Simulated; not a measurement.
C$_{3}$H$_{2}$F$_{3}$, charge +1, singlet, geometry from GFN2-xTB (a state made from the parent by changing its charge), atoms displaced at random by about 0.03 Å a coordinate; HF/6-31G, gradient.

Here is a job for the program.
Input:
```yaml
crystal:
  periodic: [false, false, false]
  atoms:
    - {symbol: C, position_ang: [-1.75830847, 0.07195436, -0.71523646]}
    - {symbol: C, position_ang: [-0.68147578, 0.27333528, 0.14013343]}
    - {symbol: F, position_ang: [-0.73449938, 1.10731109, 1.16772361]}
    - {symbol: C, position_ang: [0.58720830, -0.31545796, -0.09526831]}
    - {symbol: F, position_ang: [0.84476039, -1.12462374, -1.07171649]}
    - {symbol: F, position_ang: [1.64989766, -0.12805802, 0.69116792]}
    - {symbol: H, position_ang: [-1.67779217, -0.51673920, -1.54579907]}
    - {symbol: H, position_ang: [-2.67461813, 0.56370639, -0.47849996]}
basis:
  gaussian:
    orbitals: 6-31G
hamiltonian:
  xc: hf
total_charge: 1
output: {forces: true}
```

Problem. What does the program print? Leave out banner, timings and long lists.

Solution. 
```
Functional definition: HF
670 factors; integrals over basis functions are off by at most 2.4e-4 eV
mean field evaluation 1: about -11220.5579 eV, gradient 5.0e1 eV
mean field evaluation 2: about -11220.5678 eV, gradient 5.0e1 eV
mean field evaluation 4: about -11226.0227 eV, gradient 3.7e0 eV
mean field evaluation 8: about -11226.1018 eV, gradient 2.0e-1 eV
mean field -11226.10203629 eV, -412.5516405082 hartree, gradient 3.3e-5 eV, S^2 0.000000; 0 other end points of the search recorded, 0 dependent functions left out
the calculation of the forces begins
reference -11226.10203629 eV, -412.5516405082 hartree; 23, 23 occupied and 35, 35 virtual orbitals, 670 factors
Total energy: -11226.10203629 eV, -412.5516405082 hartree
Atom 0 at    -1.758308     0.071954    -0.715236 Å, force     1.795705     1.582078     3.294324 eV/Å
Atom 1 at    -0.681476     0.273335     0.140133 Å, force     0.237774    -1.410369    -2.590553 eV/Å
Atom 2 at    -0.734499     1.107311     1.167724 Å, force    -0.174253     0.616291     1.024570 eV/Å
Atom 3 at     0.587208    -0.315458    -0.095268 Å, force     0.825929     0.524535     1.579507 eV/Å
Atom 4 at     0.844760    -1.124624    -1.071716 Å, force    -0.345740     0.118613    -0.069833 eV/Å
Atom 5 at     1.649898    -0.128058     0.691168 Å, force    -2.075182    -0.077742    -1.241149 eV/Å
Atom 6 at    -1.677792    -0.516739    -1.545799 Å, force     0.071900    -1.462478    -1.935414 eV/Å
Atom 7 at    -2.674618     0.563706    -0.478500 Å, force    -0.336134     0.109071    -0.061452 eV/Å
Dipole moment:    -0.896556    -0.185099    -0.698286 e Å
```
